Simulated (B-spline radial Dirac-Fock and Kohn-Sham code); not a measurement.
## The Sm-like isoelectronic sequence (62 electrons), Z = 76 to 86

Method: Dirac-Fock (average of configuration) total-energy differences with a finite nucleus, the Breit interaction including its frequency dependence, and self-energy and vacuum-polarisation corrections. Computed with a radial atomic solver. Binding energies in eV, tabulated ground configurations ([Kr] 4d10 4f14 5s2 throughout). No correlation.

| ion | 2p1/2 | 3p1/2 | 4p3/2 | 4d3/2 | outermost level | NIST ionisation energy |
| --- | --- | --- | --- | --- | --- | --- |
| Os¹⁴⁺ | 12684.3 | 3087.8 | 759.5 | 579.7 | 331.1 (4f7/2) | 322 ± 16 |
| Ir¹⁵⁺ | 13155.1 | 3235.2 | 814.4 | 629.5 | 371.9 (4f7/2) | 356 ± 17 |
| Pt¹⁶⁺ | 13638.2 | 3387.4 | 871.3 | 681.2 | 410.5 (5s) | – |
| Au¹⁷⁺ | 14133.8 | 3544.3 | 930.1 | 734.9 | 446.9 (5s) | – |
| Hg¹⁸⁺ | ? | ? | ? | ? | ? | ? |
| Tl¹⁹⁺ | 15163.3 | 3872.7 | 1053.6 | 848.0 | 523.9 (5s) | – |
| Pb²⁰⁺ | 15697.7 | 4044.3 | 1118.3 | 907.4 | 564.5 (5s) | – |
| Bi²¹⁺ | 16245.6 | 4220.8 | 1184.9 | 968.7 | 606.6 (5s) | – |
| Po²²⁺ | 16807.2 | 4402.5 | 1253.4 | 1031.9 | 650.0 (5s) | 670 ± 30 |
| At²³⁺ | 17383.0 | 4589.3 | 1323.8 | 1096.9 | 695.0 (5s) | 720 ± 40 |
| Rn²⁴⁺ | 17973.0 | 4781.3 | 1396.1 | 1163.9 | 741.3 (5s) | 760 ± 40 |

Question: Fill in the row of Hg¹⁸⁺.

Answer: 2p1/2 14642.1, 3p1/2 3706.1, 4p3/2 990.9, 4d3/2 790.5, outermost 484.7 (5s), NIST – eV.

NIST's values are for the lowest levels; a dash marks a value that is missing or belongs to another shell. Their kind here: theoretical.
